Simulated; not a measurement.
`[TeH]CI` + `CO[Si](C)(O)F` → `C[Si](O)(F)[TeH]` + `COCI`  (formal exchange of groups at a Te–C bond)

Computed with an electronic-structure code on PBE0-D4/def2-TZVP structures; ΔE is electronic, products minus reactants. CCSD(T)/CBS is the MP2 limit (def2-TZVPP, def2-QZVPP) plus CCSD(T) − MP2 in def2-TZVPP, frozen cores. DFT in def2-TZVPP. def2 core potentials past Kr. For I, Te outer-core shells are correlated without core-valence functions, which leaves a few kJ/mol of doubt a bond. One conformer a species, not always the lowest.

```json
{"level": "PBE0-D4", "ΔE (kcal/mol)": "14.7"}
{"level": "ωB97X-V", "ΔE (kcal/mol)": "17.7"}
{"level": "r2SCAN", "ΔE (kcal/mol)": "15.4"}
{"level": "PBE0", "ΔE (kcal/mol)": "14.8"}
{"level": "MP2/def2-TZVPP", "ΔE (kcal/mol)": "20.4"}
{"level": "SCS-MP2/def2-TZVPP", "ΔE (kcal/mol)": "21.3"}
{"level": "HF/CBS(def2)", "ΔE (kcal/mol)": "22.2"}
{"level": "MP2/CBS(def2)", "ΔE (kcal/mol)": "20.4"}
```

Task: What does CCSD(T)/CBS give? (An estimate is asked.)

Result: Computed: +19.9 kcal/mol. The listed levels differ from it by -5.2, -2.2, -4.5, -5.1, 0.5, 1.4, 2.3, 0.5 kcal/mol.

Largest T1 diagnostic among the species: 0.011.

From PBE to PBE0 (25 % exact exchange), in def2-TZVPP and without D4, ΔE moves by +2.2 kcal/mol. In def2-TZVPP, CCSD(T) changes the Hartree–Fock value by −1.6 kcal/mol (the triples alone add −0.9 kcal/mol) and MP2 changes it by −1.1 kcal/mol.

CCSD(T)/CBS has its own doubt, a few kJ/mol and more with outer-core shells, so smaller differences from it don't rank the levels.

Wall times of runs on species here (6 to 13 atoms): PBE0-D4/def2-TZVPP single point (4 runs), 1.1 to 2.5 s each on 2 to 4 threads, plus one NVIDIA H100 GPU for one of the runs; CCSD(T)/def2-TZVPP single point (4 runs), 4.1 s to 3.1 min each on 2 to 4 threads, plus one NVIDIA H100 GPU for one of the runs. They ran on various AMD EPYC and Arm Neoverse processors. The hosts and some GPUs were shared, and the program was a development build.
